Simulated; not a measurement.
Results at the PBE0-D4/def2-TZVP geometry: HOMO energy (PBE/def2-TZVPP) -6.53 eV; HOMO–LUMO gap (ωB97M-V/def2-TZVPP) 11.06 eV; ideal-gas entropy at 298 K and 1 bar (rigid rotor, harmonic PBE0-D4/def2-TZVP) 409 J/(mol·K).

Each molecule was computed in one conformer, which needn't be the lowest.

(1) Which molecule gave them?
A. `[CH3][Al-]([CH3])([F])[AsH3+]`
B. `[SH2+][Al-]([Cl])([Cl])[Cl]`
C. `[BH3-][OH+]C`
D. `[OH][In-]([OH])([OH])[OH2+]`

Results:

(1) D. The others give `[BH3-][OH+]C`: -6.53, 11.88, 284; `[CH3][Al-]([CH3])([F])[AsH3+]`: -6.07, 11.15, 440; `[SH2+][Al-]([Cl])([Cl])[Cl]`: -7.31, 11.93, 395.

Wall-clock times of runs on species here: PBE0-D4/def2-TZVP vibrational analysis (4 runs), 47 s to 4.2 min each. They ran on 2 to 4 threads of Arm Neoverse N1 or Arm Neoverse V1 (where recorded), plus one NVIDIA H100 GPU for one of the runs. Some shared hosts and GPUs; development build.
